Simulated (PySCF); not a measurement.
GaH5O2S, neutral, multiplicity 1. Atoms are numbered in the order given.

```xyz
9

Ga     0.7041     0.1965    -0.2252
H      1.8526    -0.7985    -0.5576
O      0.6056     1.2656     1.2305
H      1.2988     1.1189     1.8858
O     -0.4118     0.8168    -1.5157
H     -0.7269     1.7081    -1.3145
S     -1.3928    -1.4723     0.5195
H     -1.6623    -0.5164     1.4398
H     -1.8543    -0.7059    -0.5028
```
Charge 0, spin multiplicity 1.

Geometry: B3LYP-D3(BJ)/def2-SVP. The structure was generated by enumeration; whether it is a known compound was not checked. The values are those of a single conformer.

Method: PBE0/pcSseg-1 (PySCF).

GIAO shieldings, no solvent; atoms listed in one row are averaged. δ = σ(ref) − σ: ¹H against TMS (σ = 31.56 ppm); ¹⁷O against H2O (σ = 334.2 ppm); ³³S against H2S (σ = 716.7 ppm), references at their B3LYP-D3(BJ)/def2-TZVP geometries, non-relativistic.

### Question
Estimate the chemical shifts. (An estimate is asked for; the answer gives what the named calculation found.)

### Answer

```
nucleus   atoms  count  δ (ppm)
-------  ------  -----  -------
¹H           H2      1     5.38
¹H           H9      1     4.14
¹H           H8      1     2.68
¹H       H4, H6      2     1.86
¹⁷O      O3, O5      2     64.2
³³S          S7      1     89.0
```
